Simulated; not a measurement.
Values are calculated unless marked as measured or tabulated.
Np44+, 49 electrons, occupied as [Kr] 4d10 4f3. Code: a radial shooting solver on a logarithmic mesh with Libxc functionals. Model: scalar-relativistic Kohn-Sham, PBE, spin-unpolarised, spherical densities, point nucleus.

Radial electron density D(r) = 4 pi r^2 rho(r):

r (bohr)  D(r) (e/bohr)
0.001106          26.83
0.001247          31.15
0.001406          36.03
0.001585          41.52
0.001787          47.64
0.002015          54.39
0.002272          61.75
0.002562          69.68
0.002888          78.07
0.003256          86.79
0.003672          95.65
0.00414           104.4
0.004668          112.7
0.005263          120.1
0.005934          126.4
0.00669           131.2
0.007543          134.0
0.008505          134.8
0.009589          133.5
0.01081           130.5
0.01219           126.4
0.01374           122.1
0.0155            118.9
0.01747           118.1
0.0197            120.8
0.02221           127.8
0.02504           138.8
0.02824           152.5
0.03184           166.5
0.0359            177.7
0.04047           183.3
0.04563           181.5
0.05145           173.0
0.05801           160.8
0.06541           150.0
0.07375           145.5
0.08315           149.6
0.09375           159.9
0.1057            169.8
0.1192            171.1
0.1344            158.8
0.1515            134.7
0.1708            107.4
0.1926            87.85
0.2172            81.95
0.2448            86.93
0.2761            93.10
0.3113            90.77
0.3509            76.57
0.3957            54.67
0.4461            32.60
0.503             16.04
0.5672            6.422
0.6395            2.056
0.721            0.5140
0.8129          0.09774
0.9166          0.01374
1.033          0.001384

D(r) has 4 maxima, at r = 0.00837, 0.0418, 0.114, 0.287 bohr, and minima at 0.0171, 0.0737, 0.215 bohr, inside which lie 1.85, 10.86, 29.55 electrons.

Timing: the calculation behind this took 0.12 s of wall time on one thread (processor not recorded).
